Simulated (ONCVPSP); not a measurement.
# Logarithmic derivatives: neptunium (Np), ONCV

ONCVPSP 4.0.1 input, shortened (lines: element, Z, core and valence counts, functional; n l f; lmax; l rc ep ncon nbas qcut; lloc lpopt rc5 dvloc0; l nproj debl; icmod fcfact rcfact), LDA (Perdew-Zunger), scalar-relativistic:

```
  Np 93.00   13    4        3      upf
    1    0    2.00
    2    0    2.00
    2    1    6.00
    3    0    2.00
    3    1    6.00
    3    2   10.00
    4    0    2.00
    4    1    6.00
    4    2   10.00
    4    3   14.00
    5    0    2.00
    5    1    6.00
    5    2   10.00
    5    3    4.00
    6    0    2.00
    6    1    6.00
    6    2    1.00
    3
    0    2.30    0.00    4    8    4.30
    1    1.90    0.00    4    8    4.60
    2    3.30    0.00    4    9    4.70
    3    1.20    0.00    4    7    8.40
    4    5    0.90    0.00
    0    3    2.40
    1    2    0.80
    2    2    2.60
    3    2    2.10
    0    0.00    0.00
```

In the s channel the program set the typed energies aside and used -2.337, 0.050, 2.450 Ha. In the p channel the program set the typed energies aside and used -1.377, 0.250 Ha.

The phase is arctan(r·R′/R) of the radial function R(r), unwrapped; energies in Ha, scanned from -4 to 5 Ha. A pole is an energy at which the radial function vanishes at the test radius. The pseudo phase is shifted by a multiple of π to meet the all-electron one at the reference energy, and phase errors are pseudo minus all-electron; the curves can meet again beyond the range given. Levels narrower than the energy grid can be missing from the lists of poles. Where the grid stepped over a known ghost or core level, its pole and its step of π were put in at the level’s energy.

| channel | radius (bohr) | reference energy (Ha) | poles, all-electron | poles, pseudo | unbroken range about the reference energy with phases within 0.05 rad | phase error 1 Ha above the reference energy (rad) |
| --- | --- | --- | --- | --- | --- | --- |
| s | 2.33 | -2.34 | -2.12, 3.02 | -2.12, 3.02 | the whole range | -0.000 |
| p | 1.93 | -1.38 | 0.20 | 0.20 | below 3.1 | -0.000 |
| d | 3.34 | -0.53 | -0.26, 2.05 | -1.92, -0.26, 2.05 | -1.9 to 3.3 | -0.017 |
| f | 1.22 | -0.65 | 2.66 | 2.66 | the whole range | -0.000 |

Note: ghosts flagged at negative energy: s at -351.0 eV, p at -240.5 eV, d at -52.2 eV; GHOST(+) flagged for s at 192.7 eV. A true bound ghost makes a file unfit for plane-wave use.

Phases in the f channel:

```
E (Ha)  all-electron  pseudo
 -3.98         0.984   0.984
 -3.74         0.937   0.937
 -3.50         0.881   0.881
 -3.26         0.813   0.813
 -3.02         0.729   0.729
 -2.78         0.625   0.624
 -2.54         0.493   0.493
 -2.30         0.330   0.330
 -2.06         0.134   0.134
 -1.82        -0.089  -0.089
 -1.58        -0.319  -0.320
 -1.34        -0.535  -0.536
 -1.10        -0.722  -0.722
 -0.86        -0.875  -0.875
 -0.62        -0.998  -0.999
 -0.38        -1.097  -1.097
 -0.14        -1.177  -1.177
  0.10        -1.242  -1.242
  0.34        -1.296  -1.296
  0.58        -1.342  -1.342
  0.82        -1.381  -1.381
  1.06        -1.415  -1.415
  1.30        -1.445  -1.445
  1.54        -1.472  -1.472
  1.78        -1.496  -1.496
  2.02        -1.519  -1.519
  2.26        -1.539  -1.539
  2.50        -1.558  -1.558
  2.74        -1.577  -1.577
  2.98        -1.594  -1.594
  3.22        -1.611  -1.611
  3.46        -1.627  -1.627
  3.70        -1.643  -1.643
  3.94        -1.659  -1.659
  4.18        -1.675  -1.675
  4.42        -1.692  -1.692
  4.66        -1.709  -1.709
  4.90        -1.726  -1.726
```

The phases are scanned on a grid, which can step over a narrow ghost, so a range of agreement may be shorter than given.

The ONCVPSP run behind this needed 7.7 s on one thread (processor not recorded).
